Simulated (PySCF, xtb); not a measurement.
C3H6BFO2, SMILES B1([C@](F)(C)OC1)O. One conformer was computed; it need not be the lowest.

Harmonic wavenumbers (cm⁻¹) from GFN2-xTB run with xtb at its own minimum, in rising order: 77, 130, 170, 227, 344, 369, 444, 465, 593, 658, 667, 796, 861, 880, 930, 1015, 1044, 1072, 1113, 1133, 1193, 1212, 1379, 1440, 1459, 1472, 1474, 2928, 2952, 3039, 3042, 3051, 3564.

What does PBE0-D3(BJ)/def2-SVP in PySCF 2.14.0 give at its own minimum? (Estimate from the structure and the level; the computed values follow.)

71, 139, 219, 247, 367, 398, 455, 507, 615, 643, 695, 840, 885, 923, 932, 1025, 1110, 1130, 1160, 1197, 1263, 1309, 1397, 1443, 1452, 1453, 1573, 3056, 3065, 3112, 3167, 3178, 3887. Paired by order, the mean absolute difference is 55 cm⁻¹ and the zero-point energies are 58.9 and 61.4 kcal/mol.
